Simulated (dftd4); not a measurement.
Input for dftd4:
```
$ dftd4 mol.xyz --func r2scan --charge 0 --json dftd4.json --noedisp --property

# file mol.xyz
9

C     -1.45006822    -1.07167082    -0.63158736
C     -0.25920185    -0.56808578    -0.50436756
C      0.13180099     0.47529935     0.45030056
C      1.36582743     0.95156397     0.53475037
H     -2.41592108    -0.96137587    -0.19544851
H      0.55153888    -0.91673113    -1.13669287
H     -0.65429776     0.84357236     1.09483111
H      2.15903411     0.59378581    -0.10123445
H      1.62949575     1.71810851     1.24396860
```

### Question
What does this run give for the partial charges in atom order, dispersion energy?

### Answer

```json
{
 "partial_charges_in_atom_order": "C1 -0.20, C2 -0.09, C3 -0.11, C4 -0.21, H5 0.13, H6 0.12, H7 0.12, H8 0.12, H9 0.11",
 "dispersion_energy": "-0.81 kcal/mol"
}
```
